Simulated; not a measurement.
`OC(F)[SiH2][SiH3]` + `C=CF` → `F[SiH2][SiH3]` + `C=CC(O)F`  (formal exchange of groups at the Si–C bond)

Calculated with an electronic-structure code (gas phase, PBE0-D4/def2-TZVP geometries, no zero-point term in ΔE). CCSD(T)/CBS adds triple-zeta CCSD(T) − MP2 to the extrapolated MP2 energy (def2 sets, frozen cores). Functionals use def2-TZVPP. Each species was taken in one conformer, which may not be the lowest.

```json
{"species": "`OC(F)[SiH2][SiH3]`", "ωB97X-V energy (Eh)": "-796.30238"}
{"species": "`C=CF`", "ωB97X-V energy (Eh)": "-177.84100"}
{"species": "`F[SiH2][SiH3]`", "ωB97X-V energy (Eh)": "-681.81950"}
{"species": "`C=CC(O)F`", "ωB97X-V energy (Eh)": "-292.39909"}
```

(1) Work out ΔE.

Largest T1 diagnostic among the species: 0.013.

## Answers

(1) ΔE = (-681.81950) + (-292.39909) − (-796.30238) − (-177.84100) = -0.07521 Eh = -197.5 kJ/mol. CCSD(T)/CBS gives -209.2 kJ/mol.

From PBE to PBE0 (25 % exact exchange), in def2-TZVPP and without D4, ΔE moves by −11.2 kJ/mol.

Wall times of runs on species here: CCSD(T)/def2-TZVPP single point (4 runs), 9 s to 3.7 min each. They ran on 2 to 4 threads of Arm Neoverse V1 or Arm Neoverse V2 (where recorded). Some shared hosts; development build.
